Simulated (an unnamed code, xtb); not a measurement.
C4H6BrFO2: 4 structures ranked

4 gas-phase structures of C4H6BrFO2, from a drawn sample of its isomers (lower ones may exist). Each was relaxed with GFN2-xTB; where two conformers were screened, the lower at r2SCAN-D4/def2-SVP is listed:

A. `COC[C@H](F)C(=O)Br`, a singlet
B. `CO[C@@H]1OC[C@]1(F)Br`, a singlet
C. `C[C@](F)(Br)CC(=O)O`, a singlet
D. `C[C@](F)(Br)COC=O`, a singlet

Question: Estimate their order in r2SCAN-D4/def2-SVP energy at these geometries, lowest first.

Answer: Calculated order at r2SCAN-D4/def2-SVP: C (0.0), D (14.4), A (34.9), B (55.9) kcal/mol.

Energies above the lowest of each column, in kcal/mol; the last columns are at PBE0-D3(BJ)/def2-SVP geometries and were run for some of them only (a dash: not run or not comparable):

```json
{"structure": "C", "GFN2-xTB": "0.0", "HF/STO-3G": "0.0", "r2SCAN-D4/def2-SVP": "0.0", "PBE0-D3(BJ)/def2-SVP": "0.0"}
{"structure": "D", "GFN2-xTB": "10.0", "HF/STO-3G": "4.9", "r2SCAN-D4/def2-SVP": "14.4", "PBE0-D3(BJ)/def2-SVP": "15.3"}
{"structure": "A", "GFN2-xTB": "25.9", "HF/STO-3G": "12.6", "r2SCAN-D4/def2-SVP": "34.9", "PBE0-D3(BJ)/def2-SVP": "–"}
{"structure": "B", "GFN2-xTB": "28.8", "HF/STO-3G": "4.1", "r2SCAN-D4/def2-SVP": "55.9", "PBE0-D3(BJ)/def2-SVP": "–"}
```

Every level run on C puts it lowest or level with the lowest. Some further structures that were screened fall inside this span and aren't listed. Flexible structures stand in one conformer each, not always the lowest. Frequencies (GFN2-xTB) were run for C alone.

Over these structures GFN2-xTB departs from r2SCAN-D4/def2-SVP by 8.5 kcal/mol on average once a common shift is removed. The r2SCAN-D4/def2-SVP energy: about 2.7 s on a shared host (unnamed code).

Hardware for the timed runs behind this: 4 threads of Arm Neoverse V1. The machines were shared with other jobs. The unnamed code was a development build.
